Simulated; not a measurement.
A set of 12 reactions (ligand exchange), with CCSD(T)/CBS values in kJ/mol:

```
                                                                                  reaction      ΔE
`CC(F)([SiH3])[SiH3]` + `[NH2][Al]([OH])[SH]` → `[NH2][Al]([SH])[O][SiH3]` + `CC(F)[SiH3]`  -128.7
       `C=C(F)[SiH2][AlH2]` + `[SiH3]N[SiH3]` → `[AlH2][N]([SiH3])[SiH3]` + `C=C(F)[SiH3]`  -106.3
                            `C[O][In]([CH3])[CH](C)C` + H–F → `C[O][In]([CH3])[F]` + `CCC`   -99.9
                     `[SiH3]/C=C/C[SiH3]` + `NC(O)(F)F` → `OC(F)(F)N[SiH3]` + `C=CC[SiH3]`   -43.2
                                               `BN(C)BC` + `N[SiH3]` → `CBN[SiH3]` + `BNC`   -39.1
                        `C[Si](O)(F)[SiH3]` + `S[SiH2]S` → `[SiH3]S[SiH2]S` + `C[SiH](O)F`   -75.5
                                      `B[O][GeH2][F]` + `COCN` → `BNCOC` + `[OH][GeH2][F]`    -7.2
                                   `CBO[SiH2][SiH3]` + `OBCl` → `[SiH3][SiH2]OBCl` + `CBO`    -3.3
     `O[Si](F)(O[SiH3])O[SiH3]` + `FBN[SiH3]` → `FBN([SiH3])[SiH3]` + `O[Si](O)(F)O[SiH3]`    57.1
                                      `C[C](F)(Cl)[SnH3]` + H₂S → `[SH][SnH3]` + `CC(F)Cl`   -94.8
                                   `F[SiH2][GeH3]` + `NC[SiH3]` → `F[SiH2]NC[SiH3]` + GeH₄   -61.9
                                                          `OBCl` + `C=CS` → `C=CSBO` + HCl    27.1
```

Program: an electronic-structure code. Geometries: PBE0-D4/def2-TZVP. ΔE: electronic, gas phase. CBS: MP2 limit from def2 TZ/QZ plus the TZ coupled-cluster correction, frozen cores. This one scheme is used for every species. DFT in def2-TZVPP. B3LYP here is the variant with VWN-RPA as its local correlation; programs differ in this. def2 core potentials past Kr. For Ge, In, Sn outer-core shells are correlated without core-valence functions, which leaves a few kJ/mol of doubt a bond. Scalar relativity is left out up to krypton. Each species was taken in one conformer, which may not be the lowest.

(1) Give the mean, mean absolute and largest difference (level minus CCSD(T)/CBS, kJ/mol) for: PBE0-D4, ωB97X-V, ωB97M-V, B2PLYP, PBE, PBE0, B3LYP, SCS-MP2/def2-TZVPP, CCSD/def2-TZVPP, CCSD(T)/def2-TZVPP, HF/def2-QZVPP, HF/CBS(def2), MP2/CBS(def2), CCSD/CBS(def2). (Best estimate.)

The largest T1 diagnostic in the set is 0.016, for `C[O][In]([CH3])[F]` (customary mark 0.02).

CCSD(T)/CBS is a level of theory with its own doubt, and the functionals carry their triple-zeta basis error, so these figures describe this set and don't rank the functionals.

## Answers

(1) The calculation gave: 
| level | mean | mean absolute | largest |
| --- | --- | --- | --- |
| PBE0-D4 | 1.8 | 5.3 | 14.3 |
| ωB97X-V | -0.6 | 3.4 | -17.8 |
| ωB97M-V | -1.6 | 2.6 | -11.0 |
| B2PLYP | -2.1 | 4.6 | -18.2 |
| PBE | 3.1 | 9.4 | 20.4 |
| PBE0 | 1.4 | 7.2 | 17.1 |
| B3LYP | -1.4 | 8.3 | -28.1 |
| SCS-MP2/def2-TZVPP | -2.5 | 3.9 | -9.6 |
| CCSD/def2-TZVPP | -0.3 | 2.3 | -7.4 |
| CCSD(T)/def2-TZVPP | 0.2 | 1.5 | 2.8 |
| HF/def2-QZVPP | -6.7 | 14.8 | -47.0 |
| HF/CBS(def2) | -6.8 | 15.0 | -47.3 |
| MP2/CBS(def2) | -1.9 | 3.6 | -12.1 |
| CCSD/CBS(def2) | -0.6 | 2.1 | -5.4 |

Wall times of runs on species here (2 to 20 atoms): PBE0-D4/def2-TZVPP single point (47 runs), 0.15 to 5.5 s each on 2 to 4 threads, plus one NVIDIA H100 GPU for 2 of the runs; wB97X-V/def2-TZVPP single point (47 runs), 0.4 to 13 s each on 2 to 4 threads, plus one NVIDIA H100 GPU for 2 of the runs; wB97M-V/def2-TZVPP single point (47 runs), 0.55 to 20 s each on 2 to 4 threads, plus one NVIDIA H100 GPU for 2 of the runs; PBE0-D4/def2-TZVP relaxation (47 runs), 0.6 s to 6.1 min each on 2 to 4 threads, plus one NVIDIA H100 GPU for 3 of the runs; CCSD(T)/def2-QZVPP single point (10 runs), 0.75 s to 5.6 min each on 2 to 4 threads, plus one NVIDIA H100 GPU for 3 of the runs; PBE0-D4/def2-TZVP vibrational analysis (33 runs), 1.2 s to 4.1 min each on 2 to 4 threads. They ran on various AMD EPYC, Arm Neoverse and Intel Xeon processors (where recorded). Some hosts and some GPUs were shared, and the program was a development build.
